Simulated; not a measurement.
Program: an electronic-structure code.

The input (input.yaml):

```yaml
crystal:
  periodic: [false, false, false]
  atoms:
    - { symbol: Ta, position_ang: [-0.404807, 1.068745, -0.375456] }
    - { symbol: Cl, position_ang: [1.902213, 1.071895, -0.091253] }
    - { symbol: F, position_ang: [-0.58663, 1.823579, 1.342672] }
    - { symbol: F, position_ang: [-0.158224, 0.626087, -2.188745] }
    - { symbol: F, position_ang: [-1.452298, 2.485736, -0.977459] }
    - { symbol: O, position_ang: [-1.253928, -0.495858, 0.060275] }
    - { symbol: H, position_ang: [-1.7303, -1.194672, 0.479547] }
    - { symbol: Si, position_ang: [1.84497, -3.785676, 1.977743] }
    - { symbol: H, position_ang: [0.861889, -4.771572, 1.469024] }
    - { symbol: H, position_ang: [3.217215, -4.304134, 1.782387] }
    - { symbol: H, position_ang: [1.596879, -3.547028, 3.418473] }
    - { symbol: H, position_ang: [1.681023, -2.513, 1.23589] }
basis:
  gaussian: { orbitals: def2-SVP }
hamiltonian:
  xc: hf
neb:
  order_check: false
  images: 7
  f_tol: 0.03
  max_iterations: 8
  max_displacement: 0.02
  optimiser: fire
  final_atoms:
    - { symbol: Ta, position_ang: [-0.404807, 1.068745, -0.375456] }
    - { symbol: Cl, position_ang: [1.902213, 1.071895, -0.091253] }
    - { symbol: F, position_ang: [-0.58663, 1.823579, 1.342672] }
    - { symbol: F, position_ang: [-0.158224, 0.626087, -2.188745] }
    - { symbol: F, position_ang: [-1.452298, 2.485736, -0.977459] }
    - { symbol: O, position_ang: [-1.253928, -0.495858, 0.060275] }
    - { symbol: H, position_ang: [-1.7303, -1.194672, 0.479547] }
    - { symbol: Si, position_ang: [1.84497, -3.785676, 1.977743] }
    - { symbol: H, position_ang: [0.861889, -4.771572, 1.469024] }
    - { symbol: H, position_ang: [3.217215, -4.304134, 1.782387] }
    - { symbol: H, position_ang: [1.596879, -3.547028, 3.418473] }
    - { symbol: H, position_ang: [1.681023, -2.513, 1.23589] }
  initial_path: idpp
```

Launched with:

```bash
$ dft run input.yaml --threads 4 --pin off --max-ram 5120MiB --backend cpu --events-out ev --progress --plain --runs-dir out
```

Q: What happens when this is run?

A: The input was rejected before any iteration.

```
Error: invalid value for `neb.final_atoms`: is identical to crystal.atoms — the two endpoints must differ for a path to exist
```

The run behind this (12 atoms in its input) lasted 0.02 s of wall time on 4 threads of Arm Neoverse V2. The host was shared with other jobs. The program was a development build.
